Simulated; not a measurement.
Reactions of CH$_{7}$FSSi$_{2}$, SMILES `FC[SiH]([SiH3])S`.

Calculated with an electronic-structure code (gas phase, PBE0-D4/def2-TZVP geometries, no zero-point term in ΔE). CCSD(T)/CBS adds triple-zeta CCSD(T) − MP2 to the extrapolated MP2 energy (def2 sets, frozen cores). This one scheme is used for every species. Double bonds are as drawn, so ΔE can hold a change between cis and trans. Functionals use def2-TZVPP. B3LYP here is the variant with VWN-RPA as its local correlation; programs differ in this. For Se outer-core shells are correlated without core-valence functions, which leaves a few kJ/mol of doubt a bond. Scalar relativity is left out up to krypton. Each species was taken in one conformer, which may not be the lowest.

```json
{"reaction": "`FC[SiH]([SiH3])S` + `C=C(S)Cl` → `C=C(Cl)S[SiH3]` + `FC[SiH2]S`", "B3LYP-D4 (kJ/mol)": "-53", "HF/CBS(def2) (kJ/mol)": "-61", "ωB97X-V (kJ/mol)": "-54", "CCSD(T)/CBS(def2) (kJ/mol)": "-56"}
{"reaction": "`FC[SiH]([SiH3])S` + SiH₄ → `FC[SiH]([SiH3])[SiH3]` + H₂S", "B3LYP-D4 (kJ/mol)": "51", "HF/CBS(def2) (kJ/mol)": "62", "ωB97X-V (kJ/mol)": "51", "CCSD(T)/CBS(def2) (kJ/mol)": "52"}
{"reaction": "`FC[SiH]([SiH3])S` + H₂O → `O[SiH]([SiH3])S` + `CF`", "B3LYP-D4 (kJ/mol)": "-113", "HF/CBS(def2) (kJ/mol)": "-133", "ωB97X-V (kJ/mol)": "-112", "CCSD(T)/CBS(def2) (kJ/mol)": "-110"}
{"reaction": "`FC[SiH]([SiH3])S` + `O[SiH2]/C=C/Cl` → `FC[SiH](S)Cl` + `O[SiH2]/C=C/[SiH3]`", "B3LYP-D4 (kJ/mol)": "-141", "HF/CBS(def2) (kJ/mol)": "-163", "ωB97X-V (kJ/mol)": "-143", "CCSD(T)/CBS(def2) (kJ/mol)": "-148"}
{"reaction": "`FC[SiH]([SiH3])S` + `NC(Cl)=[Se]` → `[SiH3]NC(Cl)=[Se]` + `FC[SiH2]S`", "B3LYP-D4 (kJ/mol)": "-45", "HF/CBS(def2) (kJ/mol)": "-58", "ωB97X-V (kJ/mol)": "-44", "CCSD(T)/CBS(def2) (kJ/mol)": "-49"}
{"reaction": "`FC[SiH]([SiH3])S` + HCl → `FC[SiH]([SiH3])Cl` + H₂S", "B3LYP-D4 (kJ/mol)": "-40", "HF/CBS(def2) (kJ/mol)": "-52", "ωB97X-V (kJ/mol)": "-41", "CCSD(T)/CBS(def2) (kJ/mol)": "-39"}
{"reaction": "`FC[SiH]([SiH3])S` + H₂ → `FC[SiH2][SiH3]` + H₂S", "B3LYP-D4 (kJ/mol)": "37", "HF/CBS(def2) (kJ/mol)": "13", "ωB97X-V (kJ/mol)": "34", "CCSD(T)/CBS(def2) (kJ/mol)": "39"}
{"reaction": "`FC[SiH]([SiH3])S` + `CSS` → `CSSCF` + `[SiH3][SiH2]S`", "B3LYP-D4 (kJ/mol)": "6", "HF/CBS(def2) (kJ/mol)": "8", "ωB97X-V (kJ/mol)": "5", "CCSD(T)/CBS(def2) (kJ/mol)": "6"}
{"reaction": "`FC[SiH]([SiH3])S` + H–F → `FC[SiH](F)S` + SiH₄", "B3LYP-D4 (kJ/mol)": "-145", "HF/CBS(def2) (kJ/mol)": "-175", "ωB97X-V (kJ/mol)": "-147", "CCSD(T)/CBS(def2) (kJ/mol)": "-140"}
{"reaction": "`FC[SiH]([SiH3])S` + CH₄ → `C[SiH](S)CF` + SiH₄", "B3LYP-D4 (kJ/mol)": "0", "HF/CBS(def2) (kJ/mol)": "-13", "ωB97X-V (kJ/mol)": "-3", "CCSD(T)/CBS(def2) (kJ/mol)": "-3"}
```

Largest T1 diagnostic: 0.016, for `NC(Cl)=[Se]`.

Wall-clock times of runs on species here (2 to 14 atoms): PBE0-D4/def2-TZVPP single point (26 runs), 0.05 to 5.5 s each on 2 to 4 threads, plus one NVIDIA H100 GPU for one of the runs; wB97X-V/def2-TZVPP single point (26 runs), 0.15 to 13 s each on 2 to 4 threads, plus one NVIDIA H100 GPU for one of the runs; PBE0-D4/def2-TZVP relaxation (26 runs), 0.15 to 75 s each on 2 to 4 threads, plus one NVIDIA H100 GPU for one of the runs; PBE0-D4/def2-TZVP vibrational analysis (19 runs), 0.15 s to 3.5 min each on 2 to 4 threads. They ran on various AMD EPYC and Arm Neoverse processors (where recorded). Some hosts and some GPUs were shared with other jobs. The program was a development build.
